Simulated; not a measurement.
Po IV, configuration [Hg] 6p1.

Method: Dirac Kohn-Sham, PBE, spin-unpolarised, spherical densities, finite nucleus; open shells fill j = l - 1/2 first; Fermi nuclear charge, rms radius 5.5628 fm; computed with a radial shooting solver on a logarithmic mesh with Libxc functionals.

Energy parts (eV):
total: -605141.47
kinetic: 710069.28
electron-nucleus: -1533809.03
Hartree: 229650.52
exchange-correlation: -11052.24

Orbitals (lengths in bohr, moments of r in powers of bohr):
orbital  occ.  eigenvalue (eV)      <r>  small-component weight
1s1/2       2        -93063.89  0.01554                1.03e-01
2s1/2       2        -16805.81  0.06468                2.39e-02
2p1/2       2        -16163.73  0.05291                2.40e-02
2p3/2       4        -13707.62  0.06208                2.10e-02
3s1/2       2        -4100.003   0.1681                8.09e-03
3p1/2       2        -3807.571   0.1587                8.04e-03
3p3/2       4        -3255.762   0.1754                7.15e-03
3d3/2       4        -2775.067   0.1521                7.04e-03
3d5/2       6        -2658.527   0.1571                6.80e-03
4s1/2       2        -975.4166   0.3700                2.82e-03
4p1/2       2        -847.2977   0.3704                2.72e-03
4p3/2       4        -710.4008   0.4052                2.38e-03
4d3/2       4        -501.6234   0.4079                2.17e-03
4d5/2       6        -476.0734   0.4189                2.09e-03
4f5/2       6        -204.5710   0.4260                1.73e-03
5s1/2       2        -199.7577   0.8102                7.89e-04
4f7/2       8        -198.5920   0.4321                1.70e-03
5p1/2       2        -154.6012   0.8592                7.01e-04
5p3/2       4        -127.4535   0.9462                5.92e-04
5d3/2       4         -63.5784    1.143                4.06e-04
5d5/2       6         -60.0925    1.180                3.83e-04
6s1/2       2         -43.1906    1.933                1.54e-04
6p1/2       1         -32.3506    2.214                1.17e-04
6p3/2       0         -28.7348    2.436                9.75e-05

The highest occupied level is 6p1/2 at -32.351 eV. For comparison, the ionisation energy in NIST's Atomic Spectra Database is 36 eV (theoretical). In exact Kohn-Sham theory the highest level is minus the ionisation energy, but local and semilocal functionals leave it too shallow, through self-interaction and a potential that decays too fast; potentials with the right tail come closer.

Beside tabulated values, note that spin-unpolarised runs miss the spin-polarisation part of the exchange energy of open shells.

The run behind this needed 0.22 s of wall time on one thread (processor not recorded).
